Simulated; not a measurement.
Task: Species: Np XXXVII. Configuration: [Kr] 4d10 4f11. All-electron calculation, scalar-relativistic Kohn-Sham, exchange-only LDA, spin-polarised, spherical densities, point nucleus; open shells are filled with parallel spins first (spin-orbit coupling, left out, can overturn this in heavy ions). Program: a radial shooting solver on a logarithmic mesh with Libxc functionals. Some entries of the table are withheld. Estimate them.

orbital  occ.  eigenvalue (eV)  <r^2> (bohr^2)  <1/r> (bohr^-1)
1s down     1        -120391.3       0.0002535            125.4
1s up       1        -120391.3       0.0002535            125.4
2s up       1        -23605.74        0.003782            29.56
2s down     1        -23605.47        0.003782            29.56
2p up       3        -19743.49        0.003403            24.49
2p down     3        -19743.25        0.003403            24.49
3s up       1        -6879.199         0.02414            10.90
3s down     1        -6874.962         0.02413            10.91
3p up       3        -5809.048         0.02597            9.482
3p down     3        -5804.584         0.02595            9.487
3d up       5        -4903.147         0.02159            8.790
3d down     5        -4899.596         0.02156            8.794
4s up       1        -2601.451             (1)            4.867
4s down     1        -2595.353             (2)            4.863
4p up       3        -2241.748          0.1233            4.299
4p down     3        -2236.047          0.1235            4.295
4d up       5        -1892.179          0.1299            3.931
4d down     5        -1886.573          0.1301            3.926
4f up       7        -1534.024          0.1182              (3)
4f down     4        -1527.685          0.1186              (4)

Result: 
(1) 4s up <r^2> (bohr^2): 0.1072
(2) 4s down <r^2> (bohr^2): 0.1073
(3) 4f up <1/r> (bohr^-1): 3.639
(4) 4f down <1/r> (bohr^-1): 3.635

The run behind this took 0.22 s on one thread (processor not recorded).
